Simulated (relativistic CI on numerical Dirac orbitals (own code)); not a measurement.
## What each ingredient does to the levels of Am66+

Base calculation: Dirac-Coulomb-Breit CI, orbitals from a KLI potential per configuration, QED by a radiative potential, unscaled Slater integrals.

Configuration list (outside the closed core [Ar]): 3d¹⁰4s, 3d¹⁰4p, 3d¹⁰4d, 3d¹⁰4f, 3d¹⁰5s, 3d¹⁰5p, 3d¹⁰5d, 3d¹⁰5f, 3d¹⁰5g, 3d⁹4p², 3d⁹4s², 3d⁸4s4p², 3d¹⁰6s, 3d⁹4p4d, 3d¹⁰6p, 3d¹⁰6d. Levels of other configurations are missing.

Variants: (1) P86 correlation estimate; (2) Breit term removed. Shifts of the energy above 3d¹⁰4s ²S1/2, in eV, for the lowest level and the first level of each name with at least 55 % of one term (blank where a level changes its place among those of its configuration and J or its character, or is not in the variant):

```
        Level     Base   Δ(1)   Δ(2)
 3d¹⁰4s ²S1/2     0.00   0.00   0.00
3d¹⁰4p ²P°1/2   155.43  +0.08  -3.01
3d¹⁰4p ²P°3/2   540.09  +0.08  +0.66
 3d¹⁰4d ²D3/2   762.82  +0.20  +1.60
 3d¹⁰4d ²D5/2   840.67  +0.20  +2.99
3d¹⁰4f ²F°5/2  1072.84  -0.48  +3.75
3d¹⁰4f ²F°7/2  1096.41  -0.48  +4.71
 3d¹⁰5s ²S1/2  2004.86  -0.16  +3.02
3d¹⁰5p ²P°1/2  2081.03  -0.11  +1.53
3d¹⁰5p ²P°3/2  2264.44  -0.11  +3.15
 3d¹⁰5d ²D3/2  2372.16  -0.07  +3.64
 3d¹⁰5d ²D5/2  2410.45  -0.07  +4.36
3d¹⁰5f ²F°5/2  2514.61  -0.42  +4.78
3d¹⁰5f ²F°7/2  2527.75  -0.42  +5.17
 3d¹⁰5g ²G7/2  2584.99  +0.49  +5.42
 3d¹⁰5g ²G9/2  2590.86  +0.49  +5.52
 3d⁹4s² ²D5/2  2868.66  +1.56  +2.51
 3d¹⁰6s ²S1/2  3013.42  +0.06  +4.17
3d¹⁰6p ²P°1/2  3055.92  +0.05  +3.35
 3d⁹4s² ²D3/2  3087.72  +1.56  +6.26
3d¹⁰6p ²P°3/2  3157.63  +0.05  +4.22
 3d¹⁰6d ²D3/2  3217.75  +0.07  +4.49
```

At this charge energies of transitions that change n are usually good to better than 1 %, and those within a shell (Δn = 0) to a few per cent.

Ionisation energy from one configuration of each of the two ions, the ground ones as tabulated or assumed: base 5047.18 eV; Breit term removed 5052.74 eV. The NIST ASD value (theoretical) is 5050 ± 40 eV.

LS names give the leading component of a level, which can be under half, so a name can repeat, a term be missing and a line seem to break the LS rules.

Cost: 3 timed runs behind this needed 0.75 to 1.2 s of wall time each, on one thread (processor not recorded).
